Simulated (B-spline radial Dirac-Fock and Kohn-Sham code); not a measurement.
# Rf²⁺: photoemission with Ga Kα (9251.7 eV) photons

System: the Rf²⁺ ion, [Rn] 5f14 7s2 (predicted ground configuration).

Input file task.json (cfg lists n, l and occupation; rrms is the nuclear radius in fm):

```json
{"items": [{
  "Z": 104,
  "q": 2,
  "cfg": [[1, 0, 2], [2, 0, 2], [2, 1, 6], [3, 0, 2], [3, 1, 6], [3, 2, 10], [4, 0, 2], [4, 1, 6], [4, 2, 10], [4, 3, 14], [5, 0, 2], [5, 1, 6], [5, 2, 10], [5, 3, 14], [6, 0, 2], [6, 1, 6], [7, 0, 2]],
  "A": 267,
  "rrms": 5.9532,
  "do": ["binding", "quiet", "photo"],
  "hv": [50.9, 60, 80, 100, 400, 539.0, 945.0, 1010.0, 6000, 9251.7, 15800.0, 40000, 49900.0, 80000.0, 100000, 109000.0]
}]}
```

Run with: `python xray_run.py task.json out`

These are calculated numbers from a radial B-spline solver; the model is a relativistic central-field model (Hartree-Slater potential of the initial state, Latter tail, multipole expansion of the photon field, Dirac-Fock thresholds). The asymmetry parameter β is from the dipole term alone. Kinetic energies are from the vacuum level.

```
  subshell  electrons  binding (eV)  kinetic (eV)  σ (kb)     β
   M1 (3s)          2        8217.8        1033.9    6.05  1.47
M2 (3p1/2)          2        7756.8        1494.9    9.10  1.23
M3 (3p3/2)          4        6056.7        3195.0    23.5  1.40
M4 (3d3/2)          4        5354.1        3897.6    25.7  1.19
M5 (3d5/2)          6        5041.4        4210.3    32.5  1.24
   N1 (4s)          2        2295.0        6956.7    2.22  1.60
N2 (4p1/2)          2        2078.2        7173.5    3.01  1.67
N3 (4p3/2)          4        1605.0        7646.7    6.49  1.68
N4 (4d3/2)          4        1267.9        7983.8    5.48  1.43
N5 (4d5/2)          6        1185.9        8065.8    6.94  1.33
N6 (4f5/2)          6         740.9        8510.8    1.62  0.97
N7 (4f7/2)          8         718.2        8533.5    1.93  0.91
   O1 (5s)          2         572.1        8679.6   0.671  1.63
O2 (5p1/2)          2         479.0        8772.7   0.852  1.71
O3 (5p3/2)          4         354.7        8897.0    1.72  1.72
O4 (5d3/2)          4         217.8        9033.9    1.22  1.47
O5 (5d5/2)          6         199.3        9052.4    1.52  1.33
O6 (5f5/2)          6         43.73        9208.0   0.245  0.96
O7 (5f7/2)          8         40.84        9210.9   0.284  0.90
   P1 (6s)          2         107.1        9144.6   0.144  1.63
P2 (6p1/2)          2         75.19        9176.5   0.157  1.72
P3 (6p3/2)          4         53.20        9198.5   0.274  1.73
   Q1 (7s)          2         22.14        9229.6  0.0217  1.64
```

Branching ratios of the spin-orbit partners (statistical value in brackets): 3p 2.58 (2.00), 3d 1.26 (1.50), 4p 2.16 (2.00), 4d 1.27 (1.50), 4f 1.19 (1.33), 5p 2.02 (2.00), 5d 1.24 (1.50), 5f 1.16 (1.33), 6p 1.74 (2.00).
